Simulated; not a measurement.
Intended: CH3S, charge -1, singlet, at a GFN2-xTB geometry (a gas-phase anion, which may not be bound at this level), CCSD/cc-pVDZ.

Input for the program:
Input:
```yaml
crystal:
  periodic: [false, false, false]
  atoms:
    - {symbol: C, position_ang: [-0.03158867, 1.10849493, 0.00618882]}
    - {symbol: S, position_ang: [0.01982142, -0.69556393, -0.00388339]}
    - {symbol: H, position_ang: [-1.06837494, 1.46368151, -0.03291479]}
    - {symbol: H, position_ang: [0.43481506, 1.50121040, 0.91770101]}
    - {symbol: H, position_ang: [0.50594923, 1.51316136, -0.85978488]}
basis:
  gaussian:
    orbitals: cc-pVDZ
total_charge: -1.5
magnetization: {spin_polarized: false}
correlation: {method: ccsd}
```

Output, abridged:

```
Error: invalid value for `total_charge`: a molecule in open space takes a whole number
```

Task: Find the mistake and give the fix.

Result: The charge isn't a whole number. The program stops before any SCF cycle: `Error: invalid value for 'total_charge': a molecule in open space takes a whole number`. Mend: a whole number.
```diff
     orbitals: cc-pVDZ
-total_charge: -1.5
+total_charge: -1
 magnetization: {spin_polarized: false}
```
The mended run converges to -437.44141 Eh.
